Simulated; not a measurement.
Reactions of `FCO[SiH2]Br`.

Computed with an electronic-structure code on PBE0-D4/def2-TZVP structures; ΔE is electronic, products minus reactants. CCSD(T)/CBS adds triple-zeta CCSD(T) − MP2 to the extrapolated MP2 energy (def2 sets, frozen cores). This one scheme is used for every species, atoms too. Functionals use def2-TZVPP. Open shells (•) are unrestricted, without spin–orbit coupling. Spin–orbit coupling would lower the free atoms: a little for C, F, O, Si; clearly for Br. Bonds to Br, Se are less sure, by a few kJ/mol each and by 10 to 20 or more in all where they break to atoms, as the def2 sets lack core-valence functions. Scalar relativity is left out up to krypton. One conformer a species, not always the lowest.

```json
{"reaction": "`FCO[SiH2]Br` + H₂ → `FCO[SiH3]` + HBr", "PBE-D4 (kJ/mol)": "86", "B2PLYP (kJ/mol)": "80", "HF/CBS(def2) (kJ/mol)": "69", "CCSD/CBS(def2) (kJ/mol)": "84", "CCSD(T)/CBS(def2) (kJ/mol)": "88"}
{"reaction": "`FCO[SiH2]Br` + `[OH][AlH2]` → `[AlH2][O][SiH2]Br` + `OCF`", "PBE-D4 (kJ/mol)": "-26", "B2PLYP (kJ/mol)": "-30", "HF/CBS(def2) (kJ/mol)": "-42", "CCSD/CBS(def2) (kJ/mol)": "-31", "CCSD(T)/CBS(def2) (kJ/mol)": "-29"}
{"reaction": "`FCO[SiH2]Br` → `OCF` + `[SiH]Br`", "PBE-D4 (kJ/mol)": "267", "B2PLYP (kJ/mol)": "279", "HF/CBS(def2) (kJ/mol)": "286", "CCSD/CBS(def2) (kJ/mol)": "286", "CCSD(T)/CBS(def2) (kJ/mol)": "287"}
{"reaction": "`FCO[SiH2]Br` → Br• + C• + F• + 4 H• + O• + Si•", "PBE-D4 (kJ/mol)": "3246", "B2PLYP (kJ/mol)": "3152", "HF/CBS(def2) (kJ/mol)": "2309", "CCSD/CBS(def2) (kJ/mol)": "3159", "CCSD(T)/CBS(def2) (kJ/mol)": "3210"}
{"reaction": "`FCO[SiH2]Br` + `C=N` → `C=N[SiH2]Br` + `OCF`", "PBE-D4 (kJ/mol)": "47", "B2PLYP (kJ/mol)": "54", "HF/CBS(def2) (kJ/mol)": "59", "CCSD/CBS(def2) (kJ/mol)": "57", "CCSD(T)/CBS(def2) (kJ/mol)": "56"}
{"reaction": "`FCO[SiH2]Br` + H₂O → `O[SiH2]OCF` + HBr", "PBE-D4 (kJ/mol)": "2", "B2PLYP (kJ/mol)": "-10", "HF/CBS(def2) (kJ/mol)": "-15", "CCSD/CBS(def2) (kJ/mol)": "-2", "CCSD(T)/CBS(def2) (kJ/mol)": "-1"}
{"reaction": "`FCO[SiH2]Br` + `CBr` → `BrC[SiH2]Br` + `OCF`", "PBE-D4 (kJ/mol)": "82", "B2PLYP (kJ/mol)": "97", "HF/CBS(def2) (kJ/mol)": "112", "CCSD/CBS(def2) (kJ/mol)": "94", "CCSD(T)/CBS(def2) (kJ/mol)": "91"}
{"reaction": "`FCO[SiH2]Br` + `BCl` → `FCO[SiH2]BCl` + HBr", "PBE-D4 (kJ/mol)": "112", "B2PLYP (kJ/mol)": "127", "HF/CBS(def2) (kJ/mol)": "140", "CCSD/CBS(def2) (kJ/mol)": "128", "CCSD(T)/CBS(def2) (kJ/mol)": "126"}
{"reaction": "`FCO[SiH2]Br` + H₂Se → `FCO[SiH2][SeH]` + HBr", "PBE-D4 (kJ/mol)": "27", "B2PLYP (kJ/mol)": "34", "HF/CBS(def2) (kJ/mol)": "43", "CCSD/CBS(def2) (kJ/mol)": "34", "CCSD(T)/CBS(def2) (kJ/mol)": "32"}
{"reaction": "`FCO[SiH2]Br` + H₂Se → `[SeH][SiH2]Br` + `OCF`", "PBE-D4 (kJ/mol)": "18", "B2PLYP (kJ/mol)": "35", "HF/CBS(def2) (kJ/mol)": "47", "CCSD/CBS(def2) (kJ/mol)": "32", "CCSD(T)/CBS(def2) (kJ/mol)": "31"}
```

Largest T1 diagnostic: 0.013, for `FCO[SiH2]BCl`.

Wall times of runs on species here (2 to 11 atoms): PBE-D4/def2-TZVPP single point (19 runs), 0.1 to 3.4 s each; PBE0-D4/def2-TZVPP single point (19 runs), 0.05 to 4 s each; CCSD(T)/def2-TZVPP single point (19 runs), 0.1 s to 3.5 min each; PBE0-D4/def2-TZVP relaxation (19 runs), 0.15 s to 4.4 min each; PBE0-D4/def2-TZVP vibrational analysis (13 runs), 0.15 s to 2.1 min each. They ran on 2 to 4 threads of various AMD EPYC, Arm Neoverse and Intel Xeon processors (where recorded). Some hosts were shared with other jobs. The program was a development build.
